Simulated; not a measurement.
Correlation energies from several functionals, in hartree. Species: In2+ [Kr] 4d10 5s1; No2+ [Rn] 5f14; Si2+ [Ne] 3s2; Ca2+ [Ar]. Method: non-relativistic Kohn-Sham, exchange-only PBE, spin-polarised, spherical densities, point nucleus; computed with a radial shooting solver on a logarithmic mesh with Libxc functionals. Every spin shell is full or empty, so the densities are truly spherical. Functionals are evaluated on that one density, not self-consistently.

| functional | In2+ | No2+ | Si2+ | Ca2+ |
|---|---|---|---|---|
| PW92 | -4.5645 | -10.910 | -0.96720 | -1.5120 |
| VWN5 | -4.5849 | -10.953 | -0.97183 | -1.5190 |
| Wigner | -2.5103 | -5.4567 | -0.62320 | -0.94658 |
| Chachiyo | -4.5047 | -10.801 | -0.94990 | -1.4861 |
| PBE | -2.5386 | -6.5805 | -0.43216 | -0.73919 |
| LYP | -2.4145 | -5.6075 | -0.49747 | -0.78856 |
| P86 | -2.8722 | -7.3567 | -0.49414 | -0.84159 |
| OP (B88) | -2.3496 | -5.5370 | -0.47852 | -0.76738 |
| TPSS | -2.5392 | -6.5768 | -0.43693 | -0.74365 |
| revTPSS | -2.5679 | -6.6215 | -0.44925 | -0.75946 |

Time and hardware: 4 timed runs behind this needed 0.19 to 0.51 s of wall time each, on one thread (processor not recorded).
